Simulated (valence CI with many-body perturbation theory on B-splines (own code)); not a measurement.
Which ion has this spectrum?

A relativistic CI+MBPT calculation for an atom or ion with 42 electrons gives these levels (eV):

| J | Parity | E | g |
| --- | --- | --- | --- |
| 4 | even | 0.000 | 1.23 |
| 2 | even | 3.721 | 1.25 |
| 0 | even | 13.166 |  |
| 3 | even | 43.508 | 1.33 |
| 4 | even | 44.114 | 1.19 |
| 1 | even | 45.924 | 1.24 |
| 5 | even | 48.349 | 1.13 |
| 6 | even | 48.696 | 1.10 |
| 2 | even | 51.515 | 1.00 |
| 3 | even | 52.396 | 1.07 |
| 0 | even | 56.202 |  |
| 1 | even | 58.936 | 1.25 |
| 4 | even | 59.414 | 1.05 |
| 2 | even | 59.629 | 1.12 |

The energies are calculated, and their last digits are not significant.

Task: Which is it?
A. Pa49+
B. Rn44+
C. U50+
D. Ac47+

Result: D. Ac47+, ground level (4d3/2^4 4d5/2^2) J=4.

Cost: the calculation behind this needed 20 min (wall time) on one thread of Intel Xeon at 2.3 GHz. The host was shared with other jobs, which can slow a run.
